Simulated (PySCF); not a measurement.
H₃Si₂, charge +1, singlet, at a GFN2-xTB geometry (a state made from the parent by changing its charge). Base run: B3LYP/def2-SVPD run with PySCF.

Input for PySCF:
```python
from pyscf import gto, scf, dft, solvent

mol = gto.M(
    atom='''
Si    1.36798419   -0.02054300   -0.00849289
Si   -1.05322445    0.01581626    0.00653876
H    -1.44968559    1.40690450   -0.24908458
H    -1.46767315   -0.44688665    1.33762460
H    -1.48927766   -0.89384344   -1.06118220
''',
    basis='def2-svpd',
    charge=1,
    verbose=3,
)

mf = dft.RKS(mol)
mf.xc = 'b3lyp'
mf.kernel()
mf.analyze()
```

Base: HOMO-LUMO gap (eV) 2.97.

A changed run: ΔE vs base (kcal/mol) -51.73; HOMO-LUMO gap (eV) 3.15.

Which change was made?
A) model = IEF-PCM; solvent = acetonitrile; vdw_scale = 1.0
B) model = ddCOSMO; solvent = acetonitrile
C) model = IEF-PCM; solvent = acetonitrile; vdw_scale = 1.1
D) model = IEF-PCM; solvent = tetrahydrofuran

D, model = IEF-PCM; solvent = tetrahydrofuran

The base is the gas phase, so ΔE is the electrostatic part of solvation at a fixed geometry, without cavity and dispersion terms.
